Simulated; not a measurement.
Cu (SMILES [Cu]), doublet.

The program was given this input:
Input:
```yaml
crystal:
  periodic: [false, false, false]
  atoms:
    - {symbol: Cu, position_ang: [0.00000000, 0.00000000, 0.00000000]}
basis:
  gaussian:
    orbitals: def2-QZVPP.json
hamiltonian:
  xc: blyp
magnetization: {spin_polarized: true, initial_magnetization: 1}
```
The basis file holds def2-QZVPP in the JSON format of the Basis Set Exchange.

**Question.** What does this run give for the number of basis functions, total energy, <S^2>?

**Answer.** 
| Item | Value |
|---|---|
| number of basis functions | 100 |
| total energy | -1640.6352 Eh |
| <S^2> | 0.751 |
